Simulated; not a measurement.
Reactions of `CCB(F)Br`.

Calculated with an electronic-structure code (gas phase, PBE0-D4/def2-TZVP geometries, no zero-point term in ΔE). CBS: MP2 limit from def2 TZ/QZ plus the TZ coupled-cluster correction, frozen cores. DFT in def2-TZVPP. B3LYP here is the variant with VWN-RPA as its local correlation; programs differ in this. For Br, Ge, Ti outer-core shells are correlated without core-valence functions, which leaves a few kJ/mol of doubt a bond. Scalar relativity is left out up to krypton. One conformer a species, not always the lowest.

```tsv
reaction	CCSD(T)/CBS(def2) (kJ/mol)
`CCB(F)Br` + `Cl[SiH]1CCO1` → `CCB(F)Cl` + `Br[SiH]1CCO1`	?
`CCB(F)Br` + `F[SiH](F)S` → `CCB(S)Br` + `F[SiH](F)F`	?
`CCB(F)Br` + `SBS` → `CCB(S)S` + `FBBr`	13
`CCB(F)Br` + `[OH][Ti]([OH])([F])[Cl]` → `CCB(Cl)Br` + `[OH][Ti]([OH])([F])[F]`	41
`CCB(F)Br` + `[CH3][GeH2][F]` → `CCB(F)F` + `[CH3][GeH2][Br]`	-97
`CCB(F)Br` + `OCC1CC1` → `CCB(O)Br` + `FCC1CC1`	6
```

Task: Fill in the missing values. (An estimate is asked.)

Result: Computed: `CCB(F)Br` + `Cl[SiH]1CCO1` → `CCB(F)Cl` + `Br[SiH]1CCO1`: -5.6 kJ/mol; `CCB(F)Br` + `F[SiH](F)S` → `CCB(S)Br` + `F[SiH](F)F`: -39.1 kJ/mol.

Largest T1 diagnostic: 0.024, for `[OH][Ti]([OH])([F])[Cl]`.

Wall-clock times of runs on species here: CCSD(T)/def2-TZVPP single point (19 runs), 8 s to 5.6 min each. They ran on 2 to 4 threads of various AMD EPYC and Arm Neoverse processors (where recorded), plus one NVIDIA H100 GPU for one of the runs. Some shared hosts and GPUs; development build.
